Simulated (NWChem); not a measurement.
```tsv
	SMILES	formula	geometry optimised at
A	F[Si]Br	SiBrF, singlet	PBE0/def2-SVP
B	[GeH2]	GeH2, singlet	PBE0/def2-SVP
C	[AlH2][AsH2]	AlAsH4	PBE0/def2-SVP
D	[PbH2]	PbH2, singlet	PBE0/def2-SVP
```

Problem. Rank by vertical ionisation energy (ΔSCF), lowest first, as NWChem gives it at PBE/def2-SVP; def2 core potentials past Kr.

Solution. D (8.93 eV), C (9.18 eV), B (9.40 eV), A (9.95 eV)
